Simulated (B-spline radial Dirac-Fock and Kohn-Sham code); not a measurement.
## Core and valence levels of No¹⁰⁰⁺

System: No¹⁰⁰⁺, configuration 1s2; nuclear rms radius 5.8989 fm (A = 259).

The run's input, task.json:

```json
{"items": [{
  "Z": 102,
  "q": 100,
  "cfg": [[1, 0, 2]],
  "A": 259,
  "rrms": 5.8989,
  "do": ["binding"]
}]}
```

Run with: `python xray_run.py task.json out`

Level of theory: Dirac-Fock energy differences between relaxed states, corrected for Breit and QED terms; a radial B-spline solver. The model has no electron correlation. Energies are counted from the vacuum level.

All terms are in eV, carry their sign (relaxation lowers the binding energy) and add up to the binding energy; ⟨r⟩ is the mean radius of the orbital in the initial state.

| subshell | −ε (Koopmans) | relaxation | Gaunt | retardation | QED | binding energy | ⟨r⟩ (bohr) |
| --- | --- | --- | --- | --- | --- | --- | --- |
| K | 166905.8 | -2.94 | -472.89 | 0.00 | -381.22 | 166048.8 | 0.012 |

For the deepest level, K (1s), the Breit terms make up -0.285 % of the binding energy, QED -0.230 % and orbital relaxation -0.002 %.

Going to the tabulated ground configuration of the next ion removes an electron from K (1s), computed at 166048.8 eV. NIST lists 166050 ± 7 eV as the ionisation energy of this species (theoretical), +1.19 eV from the computed value, within the stated uncertainty.
